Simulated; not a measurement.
Input (r2SCAN0/def2-TZVPD):

Input:
```yaml
crystal:
  periodic: [false, false, false]
  atoms:
    - {symbol: I, position_ang: [-0.00000000, -0.00000000, -1.30342046]}
    - {symbol: I, position_ang: [0.00000000, 0.00000000, 1.30342046]}
basis:
  gaussian:
    orbitals: def2-TZVPD
hamiltonian:
  xc: {name: r2SCAN0}
total_charge: 1
magnetization: {spin_polarized: true, initial_magnetization: 1}
output: {forces: true}
```

End of the output:

```
integrals: 0.04 GiB planned
918 factors; their error is unknown
mean field: 0.60 GiB planned
mean field evaluation 1: about -16197.0619 eV, gradient 1.0e1 eV
mean field evaluation 2: about -16197.1204 eV, gradient 1.2e1 eV
mean field evaluation 4: about -16197.4608 eV, gradient 4.2e-1 eV
mean field evaluation 8: about -16197.9337 eV, gradient 1.3e-2 eV
mean field evaluation 16: about -16196.8967 eV, gradient 4.6e0 eV
mean field -16197.93368860 eV, -595.2630837024 hartree, gradient 1.1e-5 eV, S^2 0.757214; 1 other end points of the search recorded, 0 dependent functions left out
the calculation of the forces begins
reference -16197.93369694 eV, -595.2630840088 hartree; 25, 24 occupied and 93, 94 virtual orbitals, 918 factors
Total energy: -16197.93369694 eV, -595.2630840088 hartree
Atom 0 at    -0.000000    -0.000000    -1.303420 Å, force    -0.000000    -0.000000     0.671063 eV/Å
Atom 1 at     0.000000     0.000000     1.303420 Å, force     0.000000     0.000000    -0.671063 eV/Å
Dipole moment:    -0.000000     0.000000     0.000000 e Å
```
